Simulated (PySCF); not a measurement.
Bonds: B1-N4 1.392 Å, N4-C5 1.444 Å, N4-C6 1.444 Å. B1 carries H2, H3; C5 carries H7, H8, H9; C6 carries H10, H11, H12.

No relativistic terms, fast rotation and ring inversion assumed for equivalent nuclei, one computed conformer, isolated molecule. PBE0-D3(BJ)/def2-SVP structure; PBE0/pcSseg-1 with gauge-including orbitals; PySCF 2.14.

References, each an isolated molecule treated in the same way: TMS for 13C and 1H; 11B vs BF3·OEt2; NH3 for 15N.

```csv
atoms,nucleus,count,δ (ppm)
H2/H3,1H,2,?
C5/C6,13C,2,46.2
H7/H8/H9/H10/H11/H12,1H,6,2.95
B1,11B,1,?
N4,15N,1,144.5
```

**Question.** Estimate the values marked ?.

**Answer.** 
- H2/H3: 4.64 ppm, hydrogen on a boron bonded to N
- B1: 39.0 ppm, boron bonded to N, 2 H

Hydrogens on boron are broadened and split by 11B (spin 3/2, 80 %) and 10B (spin 3). Shifts are as computed. Against solution values, carbons near 30 ppm lie about +2 ppm off and those near 130 ppm about +5 ppm. Of 1309 compounds with measured shifts, 239 miss one by over three times the rms of a fit or turn the order of signals round; such compounds aren't used in these exercises. Experimental scales use liquid or dissolved standards, which lie at an offset from isolated NH3 (liquid NH3: subtract about 20 ppm).

Timing: the PBE0/pcSseg-1 NMR shielding run behind this (12 atoms in its input) needed 9.4 s of wall time on one thread of Arm Neoverse V1, with a peak memory of 0.52 GiB. The host was shared, so the time is rough.
